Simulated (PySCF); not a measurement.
33S chemical shifts

No solvent, one averaged value for each set of equivalent atoms, one conformer, non-relativistic Hamiltonian. Geometry: GFN2-xTB; shieldings: GIAO PBE0/pcSseg-1; PySCF.

Shieldings were converted by a linear fit to measured shifts: 33S: δ = 158.28 − 0.937σ (rms 33.3 ppm, 20 shifts vs sulfate, solution or neat liquid). A few per cent of atoms miss by over 2 rms, more outside the fitted compound classes.

Q: Give the 33S shifts of `CCCSCC`.

A: 
```tsv
compound	environment	δ (ppm)
CCCSCC	sulfide sulfur	-319
```

Q: Order these by 33S shift, lowest first.
A. CSCC/C(Cl)=C/C#N
B. C=C(Cl)SC[C@H](C)C#N
C. C[C@@H]1O[S@](=O)O[C@@]1(C)F
D. FC(F)[C@@H]1CC(=S)CC[SiH2]1
E. C[C@@H]1[C@@H](F)COS1(=O)=O

A: A (-347 ppm, sulfide sulfur), B (-231 ppm, sulfide sulfur), E (18 ppm, sulfonyl sulfur), C (228 ppm, sulfur bonded to 3 O, in a 5-membered ring), D (654 ppm, thione sulfur).

Run times: 6 timed runs behind this (PBE0/pcSseg-1 NMR shielding; inputs of 16 to 20 atoms) needed 19 to 82 s of wall time each (median 46 s), on one thread of various Arm Neoverse and Intel Xeon processors (where recorded). Some hosts were shared with other jobs.
